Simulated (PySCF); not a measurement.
W(py)(CO)5: computed shieldings and shifts

W(py)(CO)5, C10H5NO5W, point group C2.

Geometry:
| atom | x (Å) | y (Å) | z (Å) |
| --- | --- | --- | --- |
| W1 | -0.016 | 0.004 | -1.695 |
| N2 | -0.003 | -0.005 | 0.603 |
| C3 | 0.774 | -0.858 | 1.288 |
| C4 | 0.812 | -0.897 | 2.676 |
| C5 | 0.013 | -0.015 | 3.398 |
| C6 | -0.794 | 0.872 | 2.691 |
| C7 | -0.773 | 0.844 | 1.303 |
| H8 | 1.388 | -1.536 | 0.692 |
| H9 | 1.465 | -1.614 | 3.175 |
| H10 | 0.019 | -0.018 | 4.490 |
| H11 | -1.442 | 1.586 | 3.203 |
| H12 | -1.394 | 1.526 | 0.719 |
| C13 | -0.026 | 0.010 | -3.694 |
| O14 | -0.032 | 0.015 | -4.846 |
| C15 | 2.043 | 0.020 | -1.726 |
| O16 | 3.189 | 0.027 | -1.770 |
| C17 | -2.075 | -0.010 | -1.712 |
| O18 | -3.221 | -0.012 | -1.749 |
| C19 | -0.030 | 2.062 | -1.724 |
| O20 | -0.050 | 3.208 | -1.769 |
| C21 | -0.010 | -2.055 | -1.731 |
| O22 | -0.002 | -3.201 | -1.777 |

GIAO calculations in PySCF 2.14 on the PBE0-D3(BJ)/def2-SVP structure: isolated species, scalar relativity only through the core potential, equivalent atoms averaged; basis pcSseg-1 (def2-TZVP on W).

Task: Give the isotropic shieldings (ppm) with KT2, PBE0.

Result: 
| atoms | environment | KT2 | PBE0 |
| --- | --- | --- | --- |
| O14 | oxygen bonded to C | -77.1 | -89.4 |
| O16/O18/O20/O22 | oxygen bonded to C | -52.8 | -70.9 |
| N2 | nitrogen bonded to 2 C, W | -15.5 | -32.7 |
| C13 | carbon bonded to O, W | -16.8 | -38.2 |
| C15/C17/C19/C21 | carbon bonded to O, W | -6.2 | -27.9 |
| C3/C7 | carbon bonded to C, N, H | 33.8 | 23.6 |
| C5 | carbon bonded to 2 C, H | 53.1 | 41.6 |
| C4/C6 | carbon bonded to 2 C, H | 63.5 | 54.8 |
| H8/H12 | hydrogen on a carbon bonded to C, N | 22.61 | 22.42 |
| H10 | hydrogen on a carbon bonded to 2 C | 23.85 | 23.51 |
| H9/H11 | hydrogen on a carbon bonded to 2 C | 24.33 | 24.02 |
| HOMO–LUMO gap (eV) | – | 2.41 | 3.90 |

Task: And the chemical shifts, against references computed in the same way?

Result: 
```tsv
atoms	nucleus, reference	KT2	PBE0
O14	¹⁷O, H2O	407.8	424.0
O16/O18/O20/O22	¹⁷O, H2O	383.4	405.4
N2	¹⁵N, NH3	279.8	298.3
C13	¹³C, TMS	200.0	222.6
C15/C17/C19/C21	¹³C, TMS	189.5	212.3
C3/C7	¹³C, TMS	149.4	160.8
C5	¹³C, TMS	130.2	142.9
C4/C6	¹³C, TMS	119.7	129.6
H8/H12	¹H, TMS	8.56	8.85
H10	¹H, TMS	7.33	7.76
H9/H11	¹H, TMS	6.85	7.25
```

Task: Which part of the shielding of O14 depends on the functional?

Result: Diamagnetic: KT2 400, PBE0 398 ppm; paramagnetic: KT2 -477, PBE0 -488 ppm. The diamagnetic part, set mainly by inner electrons, hardly moves; the paramagnetic part goes with low-lying magnetically allowed excitations and carries the spread.

W is described by an effective core potential, so it has no shielding of its own here; spin–orbit effects on the atoms bonded to it, which can be large, are absent, and the values of these neighbours are rough. Unscaled 17O shifts of doubly bonded oxygen tend to come out too high, by tens of ppm or more. Experimental scales use liquid or dissolved standards, which lie at an offset from isolated NH3 (liquid NH3: subtract about 20 ppm) and H2O (liquid H2O: subtract about 36 ppm). Unscaled 15N shifts of sp2 nitrogen come out 20 to 40 ppm too high even then.

Wall time of the runs with 22 atoms in the input: KT2/pcSseg-1 W:def2-TZVP NMR shielding, 71 s; PBE0/pcSseg-1 W:def2-TZVP NMR shielding, 87 s. They ran on 2 threads of Intel Xeon 6975P-C. The times give a sense of scale, and aren't a controlled comparison. The hosts were shared with other jobs, which can slow a run.
